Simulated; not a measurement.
Base molecule (SMILES): [Cd]=[Te]. Each molecule is optimised on its own at B3LYP-D3(BJ)/def2-TZVP. Cores are frozen in the correlated levels unless marked. Open shells are spin-unrestricted. Spin-orbit coupling is left out. Frozen are the shells of the preceding noble gas and the d and f shells that filled before the atom's block. Past Kr the def2 sets carry scalar-relativistic core potentials. CBS marks a two-point X^-3 extrapolation of the correlation energy; Hartree-Fock from the larger set. Unstable Hartree-Fock reference: [Cd]=[Te], [Se]=[Cd], [S]=[Cd]. Vertical energies are electronic, to the SCF solution reached for that spin. For linear members the cation may be one component of a degenerate state.

Levels, all with the program: PBE/def2-TZVPD, and a column headed coupled cluster (CCSD(T) or an MP2 limit with a CCSD(T) correction), which has limits of its own: vertical ionisation energy to the doublet at CCSD(T)/CBS(def2-TZVPPD,def2-QZVPPD).

| property of the base | coupled cluster | PBE |
|---|---|---|
| vertical ionisation energy to the doublet (eV) | 7.79 | 7.71 |

One change at a time; values at coupled cluster, with the shift from the base at coupled cluster and at PBE:
- Te replaced by Se, giving [Se]=[Cd]: vertical ionisation energy to the doublet 8.15 eV (+0.36; PBE +0.41).
- Te replaced by S, giving [S]=[Cd]: vertical ionisation energy to the doublet 8.39 eV (+0.60; PBE +0.67).
